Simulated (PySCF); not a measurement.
Isomers C5H7FSi2:

A. `CC#C[SiH2]C#C[SiH2]F`
B. SMILES FCC#C[SiH2]C#C[SiH3]
C. SMILES C#C[SiH2][SiH2]C#CCF

Spectrum 1. ¹H NMR (300 MHz, computed): δ 5.39 (m, 2H), 4.81 (s, 2H), 4.25 (s, 3H). ¹³C{¹H} NMR (computed): δ 114.5 (C), 113.8 (C), 109.8 (C), 92.9 (C), 74.0 (CH2).

Spectrum 2. ¹H NMR (300 MHz, computed): δ 5.34 (m, 2H), 4.48 (m, 2H), 4.45 (m, 2H), 1.92 (t, 1H). ¹³C{¹H} NMR (computed): δ 112.2 (C), 106.7 (CH), 92.7 (C), 82.8 (C), 74.0 (CH2).

Spectrum 3. ¹H NMR (300 MHz, computed): δ 5.15 (m, 2H), 4.79 (s, 2H), 2.10 (s, 3H). ¹³C{¹H} NMR (computed): δ 117.1 (C), 115.0 (C), 114.0 (C), 78.1 (C), 6.2 (CH3).

[PySCF 2.14.0 with density-fitted response routines: GFN2-xTB geometry; σ from GIAO-PBE0/pcSseg-1; one conformer; in vacuum; one averaged value for each set of equivalent atoms; no relativistic terms]

Referencing at the same level of theory: ¹H, ¹³C vs TMS. Splittings of carbon signals by F and P are missing where no couplings were computed. Where no couplings were computed, multiplicities follow the n + 1 count of equivalent neighbours, and m marks all less simple cases (inequivalent or close neighbours, rings, F or P nearby). Shifts are as computed. Against solution values, carbons near 30 ppm lie about +3 ppm off and those near 130 ppm about +5 ppm. Of 1309 compounds with measured shifts, 239 miss one by over three times the rms of a fit or turn the order of signals round; such compounds aren't used in these exercises.

**Question.** Match each spectrum to its structure.

**Answer.** 1–B, 2–C, 3–A.

- Spectrum 1 (B): 5 ¹³C signals; δC 92.9 is an alkyne carbon; δC 74.0 is a propargylic sp3 CH2 bonded to F.
- Spectrum 2 (C): 5 ¹³C signals; δC 92.7 is an alkyne carbon; δC 82.8 is an alkyne carbon.
- Spectrum 3 (A): 5 ¹³C signals; δC 78.1 is an alkyne carbon; δC 6.2 is a propargylic methyl carbon.

Time and hardware: 3 timed runs behind this (PBE0/pcSseg-1 NMR shielding; inputs of 15 atoms) took 29 to 50 s of wall time each, on one thread of Arm Neoverse N1 or Arm Neoverse V2. The hosts were shared, so the times are rough.
